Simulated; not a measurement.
Reactions of CH$_{5}$BSeSi, SMILES `[SeH][SiH]1BC1`.

Calculated with an electronic-structure code (gas phase, PBE0-D4/def2-TZVP geometries, no zero-point term in ΔE). CCSD(T)/CBS adds triple-zeta CCSD(T) − MP2 to the extrapolated MP2 energy (def2 sets, frozen cores). This one scheme is used for every species. Functionals use def2-TZVPP. def2 core potentials past Kr. For Br, I, In, Se outer-core shells are correlated without core-valence functions, which leaves a few kJ/mol of doubt a bond. Scalar relativity is left out up to krypton. Each species was taken in one conformer, which may not be the lowest. Close contacts that the SMILES don't draw, and that count in the energies: Se···Si 2.81 Å in `B1[SiH2]C[Se]1`.

| reaction | PBE0-D4 (kJ/mol) | CCSD(T)/CBS(def2) (kJ/mol) |
| --- | --- | --- |
| `[SeH][SiH]1BC1` → `B1[SiH2]C[Se]1` | -89 | -97 |
| `[SeH][SiH]1BC1` + H₂ → `B1C[SiH2]1` + H₂Se | 56 | 55 |
| `[SeH][SiH]1BC1` + `N=C([SiH3])Cl` → `[SiH3][SiH]1BC1` + `N=C(Cl)[SeH]` | 93 | 105 |
| `[SeH][SiH]1BC1` + `[F][AlH][Br]` → `Br[SiH]1BC1` + `[F][AlH][SeH]` | 13 | 14 |
| `[SeH][SiH]1BC1` + `C[SiH]([SiH3])I` → `C[SiH]([SiH3])[SeH]` + `I[SiH]1BC1` | 6 | 6 |
| `[SeH][SiH]1BC1` + `[F][InH2]` → `F[SiH]1BC1` + `[SeH][InH2]` | -86 | -90 |

Largest T1 diagnostic: 0.016, for `[F][InH2]`.

Wall-clock times of runs on species here: CCSD(T)/def2-TZVPP single point (17 runs), 0.1 s to 6.4 min each. They ran on 2 to 4 threads of various AMD EPYC, Arm Neoverse and Intel Xeon processors (where recorded), plus one NVIDIA H100 GPU for one of the runs. Some shared hosts and GPUs; development build.
